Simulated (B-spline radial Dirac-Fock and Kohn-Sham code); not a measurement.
# Ionisation of each subshell: At⁵⁶⁺

System: At⁵⁶⁺, configuration [Ar] 3d10 4s1; nuclear rms radius 5.5391 fm (A = 210).

The run's input, task.json:

```json
{"items": [{
  "Z": 85,
  "q": 56,
  "cfg": [[1, 0, 2], [2, 0, 2], [2, 1, 6], [3, 0, 2], [3, 1, 6], [3, 2, 10], [4, 0, 1]],
  "A": 210,
  "rrms": 5.5391,
  "do": ["binding"]
}]}
```

Launch: `python xray_run.py task.json out`

These are calculated numbers from a radial B-spline solver; the model is multi-electron Dirac-Fock with separately optimised hole states, Breit and Lamb-shift corrections added in first order. Electron correlation is not included. Energies are counted from the vacuum level. Subshells whose hole state is unreliable or did not converge are left out.

All terms are in eV, carry their sign (relaxation lowers the binding energy) and add up to the binding energy; ⟨r⟩ is the mean radius of the orbital in the initial state.

| subshell | −ε (Koopmans) | relaxation | Gaunt | retardation | QED | binding energy | ⟨r⟩ (bohr) |
| --- | --- | --- | --- | --- | --- | --- | --- |
| K (1s) | 99688.6 | -57.18 | -401.74 | 37.71 | -194.12 | 99073.3 | 0.015 |
| L1 (2s) | 20857.0 | -21.49 | -48.17 | 3.66 | -30.82 | 20760.2 | 0.063 |
| L2 (2p1/2) | 20166.3 | -24.65 | -81.06 | 8.18 | -1.47 | 20067.3 | 0.052 |
| L3 (2p3/2) | 17548.7 | -20.61 | -53.70 | 12.14 | -3.77 | 17482.8 | 0.061 |
| M2 (3p1/2) | 7119.3 | -3.98 | -17.59 | 1.63 | -0.64 | 7098.7 | 0.153 |
| M3 (3p3/2) | 6494.1 | -3.09 | -11.58 | 2.72 | -1.10 | 6481.0 | 0.168 |
| M4 (3d3/2) | 6024.9 | -4.56 | -8.60 | 0.93 | 0.45 | 6013.1 | 0.145 |
| M5 (3d5/2) | 5892.6 | -4.12 | -6.33 | 1.00 | 0.11 | 5883.3 | 0.150 |
| N1 (4s) | 3654.9 | -0.25 | -3.85 | 0.44 | -2.59 | 3648.7 | 0.320 |

For the deepest level, K (1s), the Breit terms make up -0.367 % of the binding energy, QED -0.196 % and orbital relaxation -0.058 %.

Spin-orbit splittings: 2p 2584.5 eV, 3p 617.7 eV, 3d 129.8 eV.

Going to the tabulated ground configuration of the next ion removes an electron from N1 (4s), computed at 3648.7 eV. NIST lists 3649 ± 3 eV as the ionisation energy of this species (semi-empirical), +0.32 eV from the computed value, within the stated uncertainty.
